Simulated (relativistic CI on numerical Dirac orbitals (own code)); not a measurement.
Level scheme of Sm13+

Calculated at this level of theory: Dirac-Coulomb-Breit CI, orbitals from a KLI potential per configuration, model QED (radiative potential, 1s self-energy scaled to tabulated hydrogen-like ionisation energies), unscaled Slater integrals (own radial code, finite nucleus).

Configuration list (outside the closed core [Kr]): 4d10 4f 5s2, 4d10 4f3, 4d10 4f2 5s, 4d10 4f 5s 5p, 4d10 5s2 5p, 4d10 4f2 5p, 4d10 5s 5p2, 4d10 4f 5s 5d, 4d10 4f2 5d, 4d10 5s2 5d, 4d10 4f 5s 5f, 4d10 4f 5p 5d, 4d9 4f2 5s2, 4d10 4f2 6s, 4d10 4f 5s 5g, 4d10 4f2 5f, 4d10 4f 5p 6s, 4d10 5s2 6s, 4d10 5s 5d2, 4d10 5s 5p 5f, 4d10 4f 5s 6s, 4d10 5s2 5f, 4d10 4f2 5g, 4d10 5s2 6p, 4d10 4f 5s 6p, 4d10 4f 5p2, 4d10 5p3, 4d10 5p2 5d, 4d10 4f 5d2, 4d10 5p 5d2, 4d10 5d3, 4d10 5s 5p 5d, 4d10 5p 5d 5f, 4d10 5s 5p 6s, 4d10 5p2 6s, 4d10 5p 5d 6s, 4d10 5p 5f 6s, 4d10 4f 5f2, 4d10 5p 5f2, 4d10 5d 5f2, 4d10 4f 5p 5f, 4d10 5p2 5f, 4d10 5s 5p 5g, 4d10 5p2 5g, 4d10 5p 5d 5g, 4d10 5p 5f 5g, 4d10 4f 5g2, 4d10 5p 5g2, 4d10 5d 5g2. Double excitations out of closed p, d and f shells are left out; levels of such configurations are missing from the list, as are those of other unlisted configurations, and high levels can miss mixing partners. Some configurations lack a partner that the ground configuration has and come out too high, among them 4d9 4f2 5s2, 4d10 5s2 6p, 4d10 5s2 6s, 4d10 5s2 5f.

The lowest level is 4d10 4f 5s2 2F°_5/2, with 98 % of that term; Hund's rules for 4d10 4f 5s2 give 2F° with J = 5/2, in agreement.

| No. | Configuration | Term | J | E (cm⁻¹) | % | Landé g | Lifetime (s) | jj configuration (%) |
| --- | --- | --- | --- | --- | --- | --- | --- | --- |
| 1 | 4d10 4f 5s2 | 2F° | 5/2 | 0.0 | 98 | 0.855 |  | 4f5/2 (98) |
| 2 | 4d10 4f 5s2 | 2F° | 7/2 | 5957.6 | 98 | 1.142 | 4.10e-01 | 4f7/2 (98) |
| 3 | 4d10 4f2 5s | 4H | 7/2 | 18006.3 | 98 | 0.670 | 1.63e-01 | 4f5/2^2 5s (87) |
| 4 | 4d10 4f2 5s | 4H | 9/2 | 20197.9 | 94 | 0.969 | 1.78e-01 | 4f5/2^2 5s (53) |
| 5 | 4d10 4f2 5s | 4H | 11/2 | 23425.9 | 98 | 1.131 | 6.55e-01 | 4f5/2 4f7/2 5s (87) |
| 6 | 4d10 4f2 5s | 4H | 13/2 | 27096.6 | 100 | 1.230 | 6.66e-01 | 4f7/2^2 5s (82) |
| 7 | 4d10 4f2 5s | 4F | 3/2 | 28220.2 | 98 | 0.405 | 4.97e-03 | 4f5/2^2 5s (67) |
| 8 | 4d10 4f2 5s | 4F | 5/2 | 29632.0 | 97 | 1.027 | 7.36e-03 | 4f5/2 4f7/2 5s (57) |
| 9 | 4d10 4f2 5s | 2H | 9/2 | 31212.1 | 56 | 1.035 | 2.91e-03 | 4f5/2 4f7/2 5s (54) |
| 10 | 4d10 4f2 5s | 4F | 7/2 | 31493.3 | 95 | 1.221 | 8.78e-03 | 4f5/2 4f7/2 5s (94) |
| 11 | 4d10 4f2 5s | 4F | 9/2 | 33159.0 | 58 | 1.167 | 3.71e-03 | 4f5/2 4f7/2 5s (86) |
| 12 | 4d10 4f2 5s | 2G | 7/2 | 37250.0 | 83 | 0.923 | 5.71e-04 | 4f5/2 4f7/2 5s (70) |
| 13 | 4d10 4f2 5s | 2H | 11/2 | 38036.1 | 97 | 1.090 | 2.13e-01 | 4f7/2^2 5s (67) |
| 14 | 4d10 4f2 5s | 2G | 9/2 | 39906.2 | 72 | 1.148 | 5.21e-04 | 4f7/2^2 5s (84) |
| 15 | 4d10 4f2 5s | 2F | 5/2 | 41331.1 | 95 | 0.868 | 2.20e-04 | 4f5/2 4f7/2 5s (65) |
| 16 | 4d10 4f2 5s | 2F | 7/2 | 46417.2 | 88 | 1.117 | 3.10e-04 | 4f7/2^2 5s (77) |
| 17 | 4d10 4f2 5s | 2D | 5/2 | 56698.4 | 78 | 1.261 | 2.37e-04 | 4f5/2 4f7/2 5s (53) |
| 18 | 4d10 4f2 5s | 2D | 3/2 | 57255.0 | 90 | 0.854 | 8.51e-05 | 4f5/2 4f7/2 5s (36) |
| 19 | 4d10 4f2 5s | 4P | 1/2 | 61504.4 | 99 | 2.658 | 1.20e+00 | 4f5/2^2 5s (48) |
| 20 | 4d10 4f2 5s | 4P | 3/2 | 62942.3 | 94 | 1.686 | 1.24e-03 | 4f5/2 4f7/2 5s (88) |
| 21 | 4d10 4f2 5s | 2I | 13/2 | 63937.0 | 100 | 1.076 | 1.12e-01 | 4f5/2 4f7/2 5s (82) |
| 22 | 4d10 4f2 5s | 2I | 11/2 | 64042.9 | 99 | 0.923 | 1.21e-01 | 4f5/2 4f7/2 5s (80) |
| 23 | 4d10 4f2 5s | 4P | 5/2 | 65450.3 | 82 | 1.527 | 6.01e-04 | 4f7/2^2 5s (75) |
| 24 | 4d10 4f3 | 4I° | 9/2 | 69607.8 | 97 | 0.731 | 1.29e-04 | 4f5/2^3 (61) |
| 25 | 4d10 4f3 | 4I° | 11/2 | 72813.3 | 99 | 0.965 | 1.77e-04 | 4f5/2^2 4f7/2 (87) |
| 26 | 4d10 4f2 5s | 2P | 1/2 | 73501.7 | 99 | 0.679 | 2.78e-01 | 4f5/2 4f7/2 5s (72) |
| 27 | 4d10 4f2 5s | 2P | 3/2 | 75742.7 | 96 | 1.317 | 7.23e-04 | 4f5/2 4f7/2 5s (49) |
| 28 | 4d10 4f3 | 4I° | 13/2 | 76199.9 | 100 | 1.106 | 2.52e-04 | 4f5/2 4f7/2^2 (81) |
| 29 | 4d10 4f3 | 4I° | 15/2 | 79694.5 | 99 | 1.197 | 3.43e-04 | 4f7/2^3 (51) |
| 30 | 4d10 4f3 | 4F° | 3/2 | 91393.2 | 94 | 0.428 | 1.41e-05 | 4f5/2^3 (42) |

Energies count from the lowest computed level; ° marks odd parity; lifetimes are radiative, by E1, M1, E2, M2, E3 decay to levels of this space only. Filled j subshells are mostly left out of the jj labels.

The mean weight of the leading LS term, summed over parents, in these 30 levels is 92 %, and that of the leading jj configuration (from the same eigenvectors) 71 %, so LS coupling describes them better.

At this charge transitions that keep the count of f electrons are usually good to a few per cent. Terms inside the open d or f shell come out 10 to 20 % too wide with unscaled integrals. Levels and lines within the n = 5 or 6 shells can be off by up to 10 % or somewhat more, and those that change n by about 2 %, since core polarisation is missing. Levels that differ in their count of f electrons can be misplaced by several ten thousand cm⁻¹, since the correlation energy of f electrons is missing or only estimated; rates across such gaps can be off by orders of magnitude.

LS names give the leading component of a level, which can be under half, so a name can repeat, a term be missing and a line seem to break the LS rules.

Timing: the run behind this took 5.3 s of wall time on one thread of Arm Neoverse V1. The host was shared with other jobs.
